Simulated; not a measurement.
Species: the krypton ion Kr3+. Configuration: [Ar] 3d10 4s2 4p3 (the NIST ground configuration).

Calculated with a radial shooting solver on a logarithmic mesh with Libxc functionals: scalar-relativistic Kohn-Sham, HCTH/407, spin-polarised, spherical densities, point nucleus; open shells are filled with parallel spins first.

Energy parts (Ry):
part                        energy
total                  -5578.78644
kinetic                 5705.91513
electron-nucleus      -13359.32206
Hartree                 2269.28926
exchange-correlation    -194.66877

Orbitals (lengths in bohr, moments of r in powers of bohr; <r^-3> diverges for s and p1/2):
| orbital | occ. | eigenvalue (Ry) | <r^-3> | <r> | <r^2> |
|---|---|---|---|---|---|
| 1s up | 1 | -1043.271 | - | 0.04151 | 0.002321 |
| 1s down | 1 | -1043.247 | - | 0.04151 | 0.002321 |
| 2s up | 1 | -140.2549 | - | 0.1835 | 0.03971 |
| 2s down | 1 | -140.2409 | - | 0.1835 | 0.03970 |
| 2p up | 3 | -124.4846 | 1496 | 0.1600 | 0.03134 |
| 2p down | 3 | -124.4609 | 1496 | 0.1600 | 0.03134 |
| 3s up | 1 | -22.49127 | - | 0.5295 | 0.3223 |
| 3s down | 1 | -22.47025 | - | 0.5293 | 0.3218 |
| 3p up | 3 | -17.44905 | 223.1 | 0.5392 | 0.3401 |
| 3p down | 3 | -17.42335 | 223.1 | 0.5386 | 0.3390 |
| 3d up | 5 | -9.08479 | 27.22 | 0.5522 | 0.3752 |
| 3d down | 5 | -9.04744 | 27.37 | 0.5488 | 0.3692 |
| 4s up | 1 | -4.49917 | - | 1.458 | 2.396 |
| 4s down | 1 | -4.15295 | - | 1.482 | 2.505 |
| 4p up | 3 | -3.33103 | 25.64 | 1.637 | 3.042 |
| 4p down | 0 | -3.02171 | 23.65 | 1.726 | 3.413 |
| 4d up | 0 | -1.71812 | 2.015 | 2.240 | 5.815 |
| 4d down | 0 | -1.59051 | 1.443 | 2.388 | 6.408 |
| 5s up | 0 | -1.51050 | - | 3.420 | 13.06 |
| 5s down | 0 | -1.48171 | - | 2.958 | 9.832 |

The highest occupied level is 4p up at -45.321 eV. Summed over all electrons, <r^2> = 20.70 bohr^2, which gives a Langevin (diamagnetic) susceptibility term of -16.4 x 10^-6 cm^3/mol. The density falls to 0.001 e/bohr^3 at r = 3.22 bohr. For comparison, the ionisation energy in NIST's Atomic Spectra Database is 50.9 eV (measured). In exact Kohn-Sham theory the highest level is minus the ionisation energy, but local and semilocal functionals leave it too shallow, through self-interaction and a potential that decays too fast; potentials with the right tail come closer.

Cost: the run behind this took 0.21 s on one thread (processor not recorded).
